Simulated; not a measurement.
Program: an electronic-structure code. Geometries: PBE0-D4/def2-TZVP. ΔE: electronic, gas phase. CCSD(T)/CBS is the MP2 limit (def2-TZVPP, def2-QZVPP) plus CCSD(T) − MP2 in def2-TZVPP, frozen cores. This one scheme is used for every species. Functionals use def2-TZVPP. One conformer a species, not always the lowest.

`BSC(=C)CF` + H₂ → `BSC=C` + `CF`  (hydrogenolysis of a C–C bond)

`BSC(=C)CF`:

Z-matrix (Å, degrees):
```
B
C 1 1.794
C 1 1.940 2 42.8
S 1 1.944 2 55.1 3 130.9
H 1 1.191 2 131.1 3 40.7
H 1 1.193 2 103.6 3 -114.4
C 2 1.497 1 117.8 3 119.3
H 3 1.084 1 120.6 2 -109.6
H 3 1.080 1 96.8 2 121.3
F 7 1.375 2 111.9 1 -90.8
H 7 1.092 2 110.1 1 30.8
H 7 1.095 2 107.9 1 149.9
```

H₂:

```xyz
2

H    -0.273    0.143   -0.210
H     0.273   -0.143    0.210
```

`BSC=C`:

Z-matrix (Å, degrees):
```
B
S 1 1.756
H 1 1.193 2 120.8
H 1 1.191 2 116.0 3 180.0
C 2 1.756 1 104.8 3 0.0
C 5 1.325 2 122.4 1 -179.7
H 5 1.085 2 115.3 1 0.4
H 6 1.084 5 122.0 2 0.0
H 6 1.083 5 120.5 2 -180.0
```

`CF`:

Cartesian coordinates in Å:
```
C 0.034 -0.035 0.036
F -0.741 0.758 -0.779
H -0.322 -1.066 -0.026
H -0.045 0.324 1.065
H 1.073 0.019 -0.296
```

| level | ΔE (kJ/mol) |
| --- | --- |
| PBE-D4 | -77.9 |
| SCS-MP2/def2-TZVPP | -93.5 |

(1) What does CCSD(T)/CBS give? (An estimate is asked.)

Largest T1 diagnostic among the species: 0.014.

## Answers

(1) The calculation gave: -93.8 kJ/mol. The listed levels differ from it by 15.9, 0.3 kJ/mol.

In def2-TZVPP, CCSD(T) changes the Hartree–Fock value by +70.2 kJ/mol (the triples alone add +12.3 kJ/mol) and MP2 changes it by +92.1 kJ/mol. Leaving LDA and LC-ωPBE aside and taking each functional with its dispersion term where it has one, the values, not all of them listed here, spread over 44.4 kJ/mol, from BHLYP-D4 to revPBE-D4. LDA lies +37.3 kJ/mol from PBE without D4. The D4 term adds +14.0 kJ/mol with B3LYP and +7.4 kJ/mol with PBE0; it sums over pairs of atoms, weighted by their polarisabilities, and B3LYP, whose exchange is more repulsive, gets the larger term.

CCSD(T)/CBS has its own doubt, a few kJ/mol and more with outer-core shells, so smaller differences from it don't rank the levels.

B3LYP here is the variant with VWN-RPA as its local correlation; programs differ in this.

Wall-clock times of runs on species here (2 to 12 atoms): revPBE-D4/def2-TZVPP single point (4 runs), 0.1 to 1.8 s each on 2 to 4 threads; BHLYP-D4/def2-TZVPP single point (4 runs), 0.1 to 2.7 s each on 2 to 4 threads; LC-wPBE/def2-TZVPP single point (2 runs), 2 to 2.4 s each on 2 to 4 threads; CCSD(T)/def2-QZVPP single point (2 runs), 0.15 to 16 s each on 2 threads; MP2/def2-QZVPP single point (2 runs), 18 to 19 s each on 2 to 4 threads; PBE0-D4/def2-TZVP vibrational analysis (4 runs), 0.15 s to 2.1 min each on 2 to 4 threads. They ran on AMD EPYC 7B13 or Intel Xeon 6975P-C (where recorded). Some hosts were shared with other jobs. The program was a development build.
